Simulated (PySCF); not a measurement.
F4Ti (SMILES [F][Ti]([F])([F])[F]), singlet, geometry from GFN2-xTB (such geometries of metal compounds can be far from the true shape), with bond 5-1 at 1.3 times its length.

Here is a job for PySCF.
```python
from pyscf import gto, scf, dft

mol = gto.M(
    atom='''
Ti   -0.00000000    0.00000000   -0.00000000
F     1.09605918    0.78825549   -1.02006553
F     0.83942245   -1.05573028    1.02177770
F    -1.10669132   -0.87768495   -0.93173471
F    -1.07742740    1.48870766    1.20902930
''',
    basis='sto-3g',
    verbose=4,
)

mf = dft.RKS(mol)
mf.xc = 'm062x'
mf.kernel()
```

**Question.** What does this run give for the HOMO-LUMO gap, number of basis functions, Mulliken (on the basis functions themselves) charges in atom order, total energy, HOMO energy?

**Answer.** 
| Property | Result |
|---|---|
| HOMO-LUMO gap | 11.27 eV |
| number of basis functions | 38 |
| Mulliken (on the basis functions themselves) charges in atom order | Ti1 0.55, F2 -0.12, F3 -0.12, F4 -0.12, F5 -0.20 |
| total energy | -1234.6565 Eh |
| HOMO energy | -5.90 eV |
